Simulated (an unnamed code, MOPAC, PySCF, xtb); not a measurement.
Complex: HF (SMILES F) (first 2 atoms) with C3H6O (SMILES CC(C)=O); geometry from B3LYP-D3(BJ)/def2-TZVP.
(charge 0, multiplicity 1):
```xyz
12

F      0.548    -0.266     0.370
H     -0.028    -0.299     1.130
C      1.322     0.035     3.554
C     -0.162    -0.208     3.581
C     -0.826    -0.279     4.929
O     -0.816    -0.340     2.562
H      1.513     1.065     3.870
H      1.829    -0.614     4.271
H      1.724    -0.111     2.555
H     -1.908    -0.296     4.819
H     -0.499    -1.189     5.440
H     -0.520     0.562     5.554
```

Monomers are frozen at their geometry in the pair; levels with a basis set take the counterpoise correction. Rows marked so take none.

Rows in 3-21G carry no dispersion term and start afresh at each structure. The state that AM1 reach isn't checked.

Programs: unnamed code (Gaussian basis) for Hartree–Fock, density functionals and correlated methods; MOPAC for AM1 (differences of heats of formation); PySCF for 3-21G rows, the dispersion terms; xtb for the GFN methods. Each number belongs to the level named beside it.

Q: One of these levels gives -10.85 kcal/mol for the interaction energy. Which?
A. revPBE-D4/def2-TZVPPD
B. AM1
C. B3LYP/3-21G (no counterpoise)
D. GFN2-xTB

A: A, revPBE-D4/def2-TZVPPD. The others give 2.85 (AM1), -12.13 (GFN2-xTB), -19.40 (B3LYP/3-21G (no counterpoise))

The unnamed code is an electronic-structure program.
